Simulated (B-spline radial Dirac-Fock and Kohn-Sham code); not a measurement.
# Auger decay of the 4d5/2 hole in Bh⁴⁺

System: the Bh⁴⁺ ion in the configuration [Rn] 5f14 6d3 (predicted ground configuration).

Method: independent-particle radiative and Coulomb Auger rates from relativistic LDA hole-state orbitals, with Dirac-Fock energies. Computed with a radial finite-basis atomic code. Kinetic energies are configuration averages from the vacuum level; the two-hole energies are estimated from single-hole states.

```
transition  kinetic energy (eV)  width (meV)  share (%)
   N5-N7O3                37.11          900       13.1
   N5-N6O5                182.1          804       11.7
   N5-N7O4                185.7          959       13.9
   N5-N7O5                209.1         1590       23.1
   N5-N7P1                324.0          218        3.2
   N5-N7P2                360.6          204        3.0
   N5-N7O6                383.8          148        2.2
   N5-N7O7                388.5          216        3.1
   N5-O5O5                801.7          150        2.2
   N5-O5O7                980.5          168        2.4
```

Coster-Kronig rates are the weakest part of this model and often come out 1.5 to 2.5 times too large. The listed channels hold 78 % of the non-radiative rate. Summed by principal shells, of 6.89 eV in all: NNO 70.1 %, NOO 17.7 %, NNP 10.3 %, NOP 1.8 %.
